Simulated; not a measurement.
One change: `B[CH]([SiH3])[ZnH]` becomes `BC([SiH3])S[SiH3]`.

PBE0-D4/def2-TZVP geometries, multiplicity 1. Each molecule was computed in one conformer, which needn't be the lowest.

Scalar relativity is left out up to krypton.

| property | `B[CH]([SiH3])[ZnH]` |
| --- | --- |
| HOMO energy (ωB97M-V/def2-TZVPP) / eV | -10.10 |
| LUMO energy (PBE0/def2-TZVPP) / eV | -1.66 |
| HOMO–LUMO gap (PBE0/def2-TZVPP) / eV | 6.31 |
| HOMO–LUMO gap (ωB97M-V/def2-TZVPP) / eV | 10.11 |
| size of the dipole moment (ωB97M-V/def2-TZVPP) / D | 1.26 |
| HOMO energy (PBE0/def2-TZVPP) / eV | -7.97 |

Question: What does the change do to each property? (Best estimate.)

Answer: Computed: 
```
                                          property  `BC([SiH3])S[SiH3]`  shift
             HOMO energy (ωB97M-V/def2-TZVPP) / eV                -9.06   1.04
                LUMO energy (PBE0/def2-TZVPP) / eV                -1.68  -0.02
              HOMO–LUMO gap (PBE0/def2-TZVPP) / eV                 5.24  -1.07
           HOMO–LUMO gap (ωB97M-V/def2-TZVPP) / eV                 9.28  -0.83
size of the dipole moment (ωB97M-V/def2-TZVPP) / D                 1.39   0.13
                HOMO energy (PBE0/def2-TZVPP) / eV                -6.92   1.05
```

Dipoles are sizes alone; their direction can turn.

Positive LUMOs are unbound, so they and the gaps depend on the basis.

Wall-clock times of runs on species here (11 to 14 atoms): PBE0-D4/def2-TZVPP single point (2 runs), 3.4 to 6.5 s each; wB97M-V/def2-TZVPP single point (2 runs), 12 to 22 s each; PBE0-D4/def2-TZVP relaxation (2 runs), 39 to 84 s each. They ran on 4 threads of Arm Neoverse V1 or Arm Neoverse V2. The hosts were shared, so the times are rough. The program was a development build.
